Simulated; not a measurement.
Start from `C=C[SiH2]N` and change one atom or group to get `C=C[SiH2][SnH3]`.

PBE0-D4/def2-TZVP geometries, multiplicity 1. Each molecule was computed in one conformer, which needn't be the lowest.

Elements past krypton have def2 core potentials.

| property | `C=C[SiH2]N` |
| --- | --- |
| HOMO energy (B3LYP/def2-TZVPP) / eV | -7.13 |
| LUMO energy (PBE0/def2-TZVPP) / eV | -0.23 |
| HOMO–LUMO gap (B3LYP/def2-TZVPP) / eV | 6.67 |
| size of the dipole moment (B3LYP/def2-TZVPP) / D | 1.38 |
| LUMO energy (B3LYP/def2-TZVPP) / eV | -0.46 |
| HOMO–LUMO gap (PBE0/def2-TZVPP) / eV | 7.13 |

**Question.** What does the change do to each property? (Estimate.)

**Answer.** Computed: 
| property | `C=C[SiH2][SnH3]` | shift |
| --- | --- | --- |
| HOMO energy (B3LYP/def2-TZVPP) / eV | -7.22 | -0.09 |
| LUMO energy (PBE0/def2-TZVPP) / eV | -0.76 | -0.53 |
| HOMO–LUMO gap (B3LYP/def2-TZVPP) / eV | 6.25 | -0.42 |
| size of the dipole moment (B3LYP/def2-TZVPP) / D | 1.10 | -0.28 |
| LUMO energy (B3LYP/def2-TZVPP) / eV | -0.97 | -0.51 |
| HOMO–LUMO gap (PBE0/def2-TZVPP) / eV | 6.65 | -0.48 |

With PBE0 the HOMO falls by 0.05 eV and the LUMO falls by 0.53 eV, so the gap narrows by about 0.48 eV. PBE moves the HOMO by -0.46 eV and ωB97M-V by 0.31 eV. Dipoles are sizes alone; their direction can turn.

B3LYP here is the variant with VWN-RPA as its local correlation; programs differ in this.

Positive LUMOs are unbound, so they and the gaps depend on the basis.

Wall-clock times of runs on species here (11 to 12 atoms): PBE0-D4/def2-TZVPP single point (2 runs), 2.3 to 6.5 s each on 2 to 4 threads; wB97M-V/def2-TZVPP single point (2 runs), 7 to 27 s each on 2 to 4 threads; PBE0-D4/def2-TZVP relaxation (2 runs), 23 to 64 s each on 2 to 4 threads; PBE0-D4/def2-TZVP vibrational analysis, 5.3 min on 2 threads. The processor was Intel Xeon 6975P-C (where recorded). Some hosts were shared, and the program was a development build.
